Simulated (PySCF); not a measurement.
**Removal energies of Bk⁶⁹⁺ from EOM-IP-GCCSD**

Reference: closed-shell Bk⁶⁹⁺, [Ar] 3d10; one electron is removed. Calculated with PySCF 2.14, two-component X2C-1e with screened spin-orbit coupling, an even-tempered Gaussian basis (17 s from 8.6 bohr⁻², ratio 2.6; 15 p from 11 bohr⁻², ratio 2.6; 10 d from 11 bohr⁻², ratio 2.6; 5 f from 12 bohr⁻², ratio 2.8); frozen [Ar]; the 94 highest virtual spinors dropped; of the others 70 kept and the rest restored at second order. No Breit or QED terms. Binding energies in eV.

```tsv
level	Koopmans
3d3/2	8754.3
3d5/2	8505.9
```

Question: How does correlation move these levels?

Answer: 3d3/2: second order 8753.6, EOM-CCSD 8753.6; 3d5/2: second order 8505.5, EOM-CCSD 8505.5.

For comparison, the ionisation energy of Bk⁶⁹⁺ is 8500 ± 50 eV (theoretical estimate listed by NIST; NIST Atomic Spectra Database, ionization energies).

The PySCF run behind this took 1.1 s (wall time) on one thread of AMD EPYC 9R45. The host was shared with other jobs, which can slow a run. Work shared with other runs, such as the integrals, isn't counted.
